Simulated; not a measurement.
Program: an electronic-structure code.

The input (input.yaml):

```yaml
crystal:
  periodic: [false, false, false]
  atoms:
    - { symbol: C, position_ang: [0.227829, -1.972832, 0.617695] }
    - { symbol: B, position_ang: [0.442142, -0.504444, 0.062553] }
    - { symbol: Se, position_ang: [2.220333, 0.08777, -0.57388] }
    - { symbol: C, position_ang: [-0.75315, 0.481692, 0.018049] }
    - { symbol: C, position_ang: [-0.696379, 1.739811, -0.422374] }
    - { symbol: O, position_ang: [-1.748864, 2.553663, -0.441834] }
    - { symbol: H, position_ang: [1.1109, -2.610572, 0.608558] }
    - { symbol: H, position_ang: [-0.143035, -1.916807, 1.646589] }
    - { symbol: H, position_ang: [-0.557735, -2.466605, 0.036208] }
    - { symbol: H, position_ang: [2.941213, -1.14864, -0.327305] }
    - { symbol: H, position_ang: [-1.724892, 0.145162, 0.369426] }
    - { symbol: H, position_ang: [0.22735, 2.173464, -0.793738] }
    - { symbol: H, position_ang: [-1.525111, 3.403539, -0.785246] }
basis:
  gaussian: { orbitals: def2-SVP }
hamiltonian:
  xc: hf
neb:
  order_check: false
  images: 5
  f_tol: 0.2
  max_iterations: 8
  final_atoms:
    - { symbol: C, position_ang: [0.15925905, -1.89187556, 0.60584774] }
    - { symbol: B, position_ang: [0.48766311, -0.45097337, 0.03296046] }
    - { symbol: Se, position_ang: [2.31244384, 0.0119605, -0.56762206] }
    - { symbol: C, position_ang: [-0.63784581, 0.61132142, -0.05478162] }
    - { symbol: C, position_ang: [-0.49186058, 1.85985812, -0.51249921] }
    - { symbol: O, position_ang: [-1.43247806, 2.78782558, -0.5989257] }
    - { symbol: H, position_ang: [0.99520263, -2.59003927, 0.62061266] }
    - { symbol: H, position_ang: [-0.22073296, -1.79392181, 1.62837443] }
    - { symbol: H, position_ang: [-0.64992386, -2.33985074, 0.01975182] }
    - { symbol: H, position_ang: [2.94054625, -1.26645134, -0.28423812] }
    - { symbol: H, position_ang: [-1.63361293, 0.32506272, 0.28300124] }
    - { symbol: H, position_ang: [0.45660819, 2.24107133, -0.87044959] }
    - { symbol: H, position_ang: [-2.26466787, 2.46121344, -0.28733104] }
  initial_path:
    images:
      - { positions_ang: [[0.227829, -1.972832, 0.617695], [0.442142, -0.504444, 0.062553], [2.220333, 0.08777, -0.57388], [-0.75315, 0.481692, 0.018049], [-0.696379, 1.739811, -0.422374], [-1.748864, 2.553663, -0.441834], [1.1109, -2.610572, 0.608558], [-0.143035, -1.916807, 1.646589], [-0.557735, -2.466605, 0.036208], [2.941213, -1.14864, -0.327305], [-1.724892, 0.145162, 0.369426], [0.22735, 2.173464, -0.793738], [-1.525111, 3.403539, -0.785246]] }
      - { positions_ang: [[0.18250417, -2.02203486, 0.58904822], [0.42934575, -0.55309569, 0.01427957], [2.19740476, -0.07316373, -0.72404703], [-0.68455689, 0.50013056, 0.0334063], [-0.59426414, 1.74246516, -0.42162157], [-1.61483211, 2.6243573, -0.37311334], [1.04130838, -2.6687672, 0.51870944], [-0.12151825, -1.93340242, 1.63391773], [-0.66298106, -2.45734995, 0.05188791], [2.90646281, -0.76255292, -0.10373465], [-1.67185575, 0.20570135, 0.44556534], [0.33510469, 2.11605549, -0.82879373], [-1.72152137, 3.24685791, -0.82080318]] }
      - { positions_ang: [[0.13717934, -2.07123773, 0.56040144], [0.4165495, -0.60174738, -0.03399387], [2.17447651, -0.23409746, -0.87421406], [-0.61596377, 0.51856913, 0.04876361], [-0.49214928, 1.74511932, -0.42086914], [-1.48080021, 2.6950516, -0.30439269], [0.97171676, -2.7269624, 0.42886088], [-0.10000149, -1.94999783, 1.62124646], [-0.76822711, -2.44809491, 0.06756782], [2.87171262, -0.37646584, 0.11983569], [-1.6188195, 0.2662407, 0.52170468], [0.44285939, 2.05864699, -0.86384945], [-1.91793175, 3.09017682, -0.85636036]] }
      - { positions_ang: [[0.09185451, -2.12044059, 0.53175466], [0.40375325, -0.65039907, -0.0822673], [2.15154827, -0.39503119, -1.0243811], [-0.54737066, 0.53700769, 0.06412091], [-0.39003441, 1.74777347, -0.42011671], [-1.34676832, 2.7657459, -0.23567203], [0.90212514, -2.78515759, 0.33901232], [-0.07848474, -1.96659325, 1.60857519], [-0.87347317, -2.43883986, 0.08324773], [2.83696242, 0.00962124, 0.34340604], [-1.56578326, 0.32678005, 0.59784402], [0.55061408, 2.00123848, -0.89890518], [-2.11434212, 2.93349573, -0.89191755]] }
      - { positions_ang: [[0.11432269, -2.04425225, 0.55645235], [0.4317232, -0.58392384, -0.04385805], [2.20518013, -0.25936729, -0.87212808], [-0.57752904, 0.56177893, 0.02448673], [-0.42397647, 1.78513502, -0.45091087], [-1.37533823, 2.77310579, -0.35675659], [0.93315097, -2.72011815, 0.4328791], [-0.12590081, -1.9090361, 1.61517493], [-0.79895673, -2.40584349, 0.06208242], [2.87149036, -0.41573629, 0.13419132], [-1.58839315, 0.3262076, 0.49289643], [0.51927878, 2.08118276, -0.88941998], [-2.16445071, 2.7760683, -0.69038871]] }
      - { positions_ang: [[0.13679087, -1.96806391, 0.58115004], [0.45969316, -0.5174486, -0.00544879], [2.25881199, -0.1237034, -0.71987507], [-0.60768743, 0.58655017, -0.01514744], [-0.45791852, 1.82249657, -0.48170504], [-1.40390814, 2.78046568, -0.47784115], [0.9641768, -2.65507871, 0.52674588], [-0.17331688, -1.85147896, 1.62177468], [-0.7244403, -2.37284711, 0.04091712], [2.90601831, -0.84109381, -0.0750234], [-1.61100304, 0.32563516, 0.38794884], [0.48794349, 2.16112705, -0.87993479], [-2.21455929, 2.61864087, -0.48885987]] }
      - { positions_ang: [[0.15925905, -1.89187556, 0.60584774], [0.48766311, -0.45097337, 0.03296046], [2.31244384, 0.0119605, -0.56762206], [-0.63784581, 0.61132142, -0.05478162], [-0.49186058, 1.85985812, -0.51249921], [-1.43247806, 2.78782558, -0.5989257], [0.99520263, -2.59003927, 0.62061266], [-0.22073296, -1.79392181, 1.62837443], [-0.64992386, -2.33985074, 0.01975182], [2.94054625, -1.26645134, -0.28423812], [-1.63361293, 0.32506272, 0.28300124], [0.45660819, 2.24107133, -0.87044959], [-2.26466787, 2.46121344, -0.28733104]] }
  spring: -5.0
```

Launched with:

```bash
$ dft run input.yaml --threads 2 --pin off --max-ram 3072MiB --backend cpu --events-out ev --progress --plain --runs-dir out
```

Q: Does this input run?

A: The input was rejected before any iteration.

```
Error: invalid value for `neb.spring`: must be finite and > 0; got -5 eV/Å²
```

Time and hardware: the run behind this (13 atoms in its input) lasted 0.03 s of wall time on 2 threads of Intel Xeon at 2.8 GHz (Skylake/Cascade Lake). The host was shared, so the time is rough. The program was a development build.
